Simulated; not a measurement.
Reactions of CH5BOSi (`O=CB[SiH3]`).

Gas-phase electronic energies from the program, PBE0-D4/def2-TZVP geometries. CBS: MP2 limit from def2 TZ/QZ plus the TZ coupled-cluster correction, frozen cores. This one scheme is used for every species. DFT in def2-TZVPP. Elements past krypton have def2 core potentials. For Br, Sb, Se outer-core shells are correlated without core-valence functions, which leaves a few kJ/mol of doubt a bond. Scalar relativity is left out up to krypton. Each species was taken in one conformer, which may not be the lowest.

```tsv
reaction	HF/CBS(def2) (kJ/mol)	PBE0-D4 (kJ/mol)	PBE-D4 (kJ/mol)	CCSD(T)/CBS(def2) (kJ/mol)
`O=CB[SiH3]` + silanol → `O=CBO[SiH3]` + SiH₄	-188	-149	-136	-161
`O=CB[SiH3]` + `ClC1=C(Br)C1` → `[SiH3]C1=C(Br)C1` + `O=CBCl`	-228	-182	-167	-199
`O=CB[SiH3]` + `C[O][SbH][F]` → `C[O][SbH][SiH3]` + `O=CBF`	-129	-107	-88	-108
`O=CB[SiH3]` + `[SiH3]OC1[SiH2]S1` → `O=CBO[SiH3]` + `[SiH3]C1[SiH2]S1`	-288	-247	-227	-267
`O=CB[SiH3]` + `C[Se]C(C)=O` → `C[Se]B[SiH3]` + `CC(=O)C=O`	-128	-103	-86	-111
`O=CB[SiH3]` + H₂ → `BC=O` + SiH₄	-62	-24	-16	-30
`O=CB[SiH3]` → `B1CO[SiH2]1`	-81	-80	-58	-80
`O=CB[SiH3]` + `C=[CH][AlH2]` → `[AlH2]/[CH]=C/B[SiH3]` + `C=O`	-35	-14	-4	-18
`O=CB[SiH3]` + `F[CH2][AlH2]` → `O=CBF` + `[AlH2][CH2][SiH3]`	-302	-267	-247	-283
`O=CB[SiH3]` + `BC(O)[SiH3]` → `BC([SiH3])B[SiH3]` + `O=CO`	-192	-196	-181	-191
```

Largest T1 diagnostic: 0.021, for `BC=O`.

Wall times of runs on species here (2 to 15 atoms): PBE-D4/def2-TZVPP single point (26 runs), 0.1 to 4.8 s each; PBE0-D4/def2-TZVP vibrational analysis (21 runs), 0.15 s to 3.8 min each. They ran on 2 to 4 threads of various AMD EPYC, Arm Neoverse and Intel Xeon processors (where recorded). Some hosts were shared, so the times are rough. The program was a development build.
